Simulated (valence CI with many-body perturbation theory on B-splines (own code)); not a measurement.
# Energy levels of Pa27+

Computed by configuration interaction combined with many-body perturbation theory (CI+MBPT): four valence electrons over a frozen Dirac-Fock core [Kr] 4d10 4f14, radial functions for each j: 9 s, 9 p, 8 d, 6 f, 3 g, 1 h, with the one-electron correlation potential Σ1, the two-electron term Σ2, the three-electron term Σ3, Breit, model QED; selected CI, second order for the rest, scaled by the run's own slope (own B-spline code, finite nucleus).

The last digits are not significant, and no measured levels were compared; by estimate large intervals hold to a few tenths of a per cent, small ones and those within an open d or f shell to about a per cent. The list stops below the first excitations out of the core.

Levels 1 to 7 of 7, with energies above the lowest level, (5s^2 5p1/2^2) J=0. "Leading %" is the weight of the configuration and term that name the level; weights of strongly mixed levels are sums over their largest components and can fall short, so below about 35 % the name and the second component can differ from the true leading terms, or belong to a minority configuration. In the jj column 3d3/2^4 stands for four electrons in 3d with j = 3/2. Lifetimes count E1, E2, E3, M1 and M2 decay at the calculated energies, and are blank where another channel may lead or the interval is too uncertain; long ones can be off by a factor of two.

| No. | Configuration | Term | J | E (cm⁻¹) | Leading % | Leading jj | Lifetime | Second component |
| --- | --- | --- | --- | --- | --- | --- | --- | --- |
| 1 | 5s²5p² | ³P | 0 | 0 | 70 | 5s^2 5p1/2^2 (99 %) |  | 30 % 5s²5p² ¹S |
| 2 | 5s²5p² | ³P | 1 | 494040 | 100 | 5s^2 5p1/2 5p3/2 (100 %) | 693 ns |  |
| 3 | 5s²5p² | ¹D | 2 | 514500 | 64 | 5s^2 5p1/2 5p3/2 (99 %) | 6.90 μs | 36 % 5s²5p² ³P |
| 4 | 5s5p³ | ³P° | 2 | 1008900 | 46 | 5s 5p1/2^2 5p3/2 (97 %) | 61.9 ps | 30 % 5s5p³ ⁵S° |
| 5 | 5s²5p² | ³P | 2 | 1024700 | 63 | 5s^2 5p3/2^2 (99 %) | 357 ns | 36 % 5s²5p² ¹D |
| 6 | 5s²5p² | ¹S | 0 | 1069200 | 69 | 5s^2 5p3/2^2 (99 %) | 288 ns | 30 % 5s²5p² ³P |
| 7 | 5s5p³ | ³D° | 1 | 1076200 | 35 | 5s 5p1/2^2 5p3/2 (95 %) | 3.71 ps | 26 % 5s5p³ ¹P° |

The ionisation energy to 5s²5p ²P°1/2 of the next ion comes out as 866.62 eV (NIST: 880 ± 40 eV (theoretical)). All 7 levels together are meant to be complete up to 1180700 cm⁻¹.

Timing: the calculation behind this needed 54 s of wall time on one thread of AMD EPYC 9R45 (Zen 5). The host was shared with other jobs, which can slow a run.
